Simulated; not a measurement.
```yaml
crystal:
  periodic: [false, false, false]
  atoms:
    - {symbol: Cd, position_ang: [-0.021741, 0.016788, 0.045238]}
    - {symbol: O, position_ang: [0.023655, -0.196907, 1.969094]}
    - {symbol: C, position_ang: [0.093267, -1.383505, 2.626645]}
    - {symbol: H, position_ang: [-0.717854, -2.109691, 2.380265]}
    - {symbol: H, position_ang: [0.014035, -1.256176, 3.746684]}
    - {symbol: H, position_ang: [1.036212, -1.922259, 2.460760]}
    - {symbol: O, position_ang: [0.012174, 0.109388, -1.990046]}
    - {symbol: C, position_ang: [-0.050557, 1.348090, -2.598639]}
    - {symbol: H, position_ang: [-1.039833, 2.011479, -2.400974]}
    - {symbol: H, position_ang: [-0.101350, 1.211582, -3.749154]}
    - {symbol: H, position_ang: [0.738288, 2.148393, -2.408013]}
basis:
  gaussian: {orbitals: def2-SVPD, nuclear_model: gaussian}
total_charge: -1
magnetization: {spin_polarized: true, initial_magnetization: 1}
hamiltonian: {xc: {name: PBE0}}
output: {forces: true}
```

```sh
$ dft run in.yaml --threads 4 --pin off --events-out ev --progress --plain --max-ram 3916MiB
```

It prints (some lines left out):

```
Functional definition: PBE0
1439 factors; their error is unknown
mean field evaluation 1: about -10813.6177 eV, gradient 2.9e1 eV
mean field evaluation 2: about -10804.8260 eV, gradient 5.6e1 eV
mean field evaluation 4: about -10817.3415 eV, gradient 2.3e0 eV
mean field evaluation 8: about -10817.4813 eV, gradient 1.8e-1 eV
mean field evaluation 16: about -10817.4816 eV, gradient 4.4e-4 eV
mean field -10817.48157619 eV, -397.5351155726 hartree, gradient 3.4e-5 eV, S^2 0.751657; 4 other end points of the search recorded, 0 dependent functions left out
reference -10817.48161573 eV, -397.5351170258 hartree; 28, 27 occupied and 140, 141 virtual orbitals, 1439 factors
Total energy: -10817.48161573 eV, -397.5351170258 hartree
Atom 0 at    -0.021741     0.016788     0.045238 Å, force    -0.262592     0.631693    -1.605484 eV/Å
Atom 1 at     0.023655    -0.196907     1.969094 Å, force     0.031035    -0.008042     2.747316 eV/Å
Atom 2 at     0.093267    -1.383505     2.626645 Å, force    -0.346525    -0.341323     1.026919 eV/Å
Atom 3 at    -0.717854    -2.109691     2.380265 Å, force    -0.050553     0.009903    -0.108177 eV/Å
Atom 4 at     0.014035    -1.256176     3.746684 Å, force     0.065443     0.037345    -0.407972 eV/Å
Atom 5 at     1.036212    -1.922259     2.460760 Å, force     0.464183    -0.324065    -0.044819 eV/Å
Atom 6 at     0.012174     0.109388    -1.990046 Å, force     0.268498     1.101278    -1.531671 eV/Å
Atom 7 at    -0.050557     1.348090    -2.598639 Å, force    -1.758205     1.059931    -1.333112 eV/Å
Atom 8 at    -1.039833     2.011479    -2.400974 Å, force     1.371208    -1.373753    -0.041739 eV/Å
Atom 9 at    -0.101350     1.211582    -3.749154 Å, force     0.263822     0.209855     1.192430 eV/Å
Atom 10 at     0.738288     2.148393    -2.408013 Å, force    -0.046315    -1.002821     0.106309 eV/Å
Dipole moment:     0.102266    -0.222296     0.124140 e Å
```

It took 6.5 s on 4 threads of Arm Neoverse V1 on a shared host, peak host memory 0.56 GiB.

In the def2 sets Cd takes a core potential; there is no spin–orbit coupling.

The dipole of an ion depends on the origin.
